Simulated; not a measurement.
All-electron atom: Fm2+ in [Rn] 5f12.

Calculated with a radial shooting solver on a logarithmic mesh with Libxc functionals: Dirac Kohn-Sham, PBEsol, spin-unpolarised, spherical densities, point nucleus; open shells are shared between the two j in proportion to 2j + 1.

Energy parts (eV):
total: -950066.07
kinetic: 1232128.08
electron-nucleus: -2515716.25
Hartree: 348571.14
exchange-correlation: -15049.04

Orbitals (lengths in bohr, moments of r in powers of bohr; r(90%) holds 90 % of the orbital's charge):
orbital     occ.  eigenvalue (eV)       <r^4>      <r^2>  r(90%)      <r>  small-component weight
1s1/2          2        -142537.5   1.231e-07  0.0002040  0.0224  0.01197                1.56e-01
2s1/2          2        -27511.89  0.00001596   0.002965  0.0787  0.04937                3.74e-02
2p1/2          2        -26582.64   8.899e-06   0.002004  0.0677  0.03949                3.75e-02
2p3/2          4        -20729.23  0.00001969   0.003161  0.0828  0.05090                3.05e-02
3s1/2          2        -7132.197   0.0005679    0.01929   0.191   0.1292                1.30e-02
3p1/2          2        -6712.953   0.0004747    0.01718   0.184   0.1208                1.29e-02
3p3/2          4        -5334.712   0.0008442    0.02322   0.212   0.1412                1.08e-02
3d3/2          4        -4699.617   0.0005223    0.01723   0.188   0.1211                1.07e-02
3d5/2          6        -4435.291   0.0006117    0.01880   0.196   0.1270                1.03e-02
4s1/2          2        -1910.840     0.01107    0.08796   0.400   0.2788                4.86e-03
4p1/2          2        -1718.101     0.01106    0.08689   0.400   0.2760                4.75e-03
4p3/2          4        -1343.855     0.01841     0.1126   0.454   0.3149                3.95e-03
4d3/2          4        -1046.464     0.01839     0.1096   0.456   0.3085                3.74e-03
4d5/2          6        -980.1647     0.02101     0.1174   0.471   0.3196                3.55e-03
4f5/2          6        -588.1202     0.01955     0.1062   0.464   0.3023                3.21e-03
4f7/2          8        -569.7048     0.02083     0.1098   0.472   0.3076                3.13e-03
5s1/2          2        -449.4078      0.1803     0.3593   0.799   0.5666                1.69e-03
5p1/2          2        -370.1825      0.2088     0.3834   0.830   0.5840                1.58e-03
5p3/2          4        -273.0699      0.3535     0.4981   0.946   0.6659                1.28e-03
5d3/2          4        -158.9405      0.5461     0.6027    1.06   0.7283                1.06e-03
5d5/2          6        -144.6262      0.6377     0.6502    1.10   0.7564                9.92e-04
5f5/2    5.14286         -20.5997       4.823      1.470    1.76    1.092                5.23e-04
5f7/2    6.85714         -18.6306       5.877      1.597    1.84    1.134                4.93e-04
6s1/2          2         -74.5487       4.475      1.758    1.79    1.254                4.05e-04
6p1/2          2         -51.1744       7.291      2.203    2.02    1.398                3.22e-04
6p3/2          4         -36.3928       15.23      3.163    2.43    1.675                2.20e-04
6d3/2          0         -13.4796       99.21      7.601    3.92    2.559                8.67e-05
6d5/2          0         -12.6685       122.0      8.458    4.13    2.701                7.66e-05
7s1/2          0         -15.6181       192.9      11.53    4.60    3.214                6.02e-05
7p1/2          0         -11.2251       401.1      16.54    5.53    3.847                4.22e-05
7p3/2          0          -9.4973       693.7      21.90    6.33    4.430                3.37e-05

The highest occupied level is 5f7/2 at -18.631 eV. Summed over all electrons, <r^2> = 52.70 bohr^2, which gives a Langevin (diamagnetic) susceptibility term of -41.7 x 10^-6 cm^3/mol. For comparison, the ionisation energy in NIST's Atomic Spectra Database is 23.2 eV (semi-empirical). In exact Kohn-Sham theory the highest level is minus the ionisation energy, but local and semilocal functionals leave it too shallow, through self-interaction and a potential that decays too fast; potentials with the right tail come closer.

Beside tabulated values, note that spin-unpolarised runs miss the spin-polarisation part of the exchange energy of open shells.

The calculation behind this took 0.23 s of wall time on one thread of Arm Neoverse V2. The host was shared with other jobs, which can slow a run.
